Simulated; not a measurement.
Ionisation ladder of dubnium, from Db I to Db X. Each ion is in the ground configuration listed by NIST, and IE = E(next ion) - E(this ion). Calculated with a radial shooting solver on a logarithmic mesh with Libxc functionals: scalar-relativistic Kohn-Sham, LDA (Slater exchange, Perdew-Wang correlation), spin-polarised, spherical densities, point nucleus; open shells are filled with parallel spins first (spin-orbit coupling, left out, can overturn this in heavy ions).

species	configuration	IE, Delta-SCF (eV)	<r> HOMO (bohr)	IE, NIST (eV)	kind	error (eV)
Db I	[Rn] 5f14 6d3 7s2	7.319	2.51	6.8	theory	+0.519
Db II	[Rn] 5f14 6d2 7s2	16.546	2.27	14	theory	+2.546
Db III	[Rn] 5f14 6d2 7s1	25.608	2.16	23	theory	+2.508
Db IV	[Rn] 5f14 6d2	33.489	2.05	33	theory	+0.489
Db V	[Rn] 5f14 6d1	44.354	1.95	43	theory	+1.354
Db VI	[Rn] 5f14	87.101	0.887	86	theory	+1.101
Db VII	[Rn] 5f13	107.82	0.867	99	theory	+8.9
Db VIII	[Rn] 5f12	129.48	0.849	126	theory	+3.5
Db IX	[Rn] 5f11	152.01	0.833	145	theory	+6.9
Db X	[Rn] 5f10	175.34	1.25	172	theory	+3.3

Reference values: NIST Atomic Spectra Database (exp. = measured, semi-emp. = semi-empirical, theory = theoretical value adopted there). Errors are taken from the NIST values before rounding. The ionisation energy per charge of the ion left behind rises most, in proportion, at Db VI ([Rn] 5f14), from 8.871 to 14.517 eV. Open shells are spherical and high-spin; term and fine-structure splittings are not resolved. Spin-orbit splitting is averaged out at the scalar-relativistic level.

Cost: 11 timed runs behind this took 0.35 to 3.1 s of wall time each (median 0.37 s), on one thread (processor not recorded).
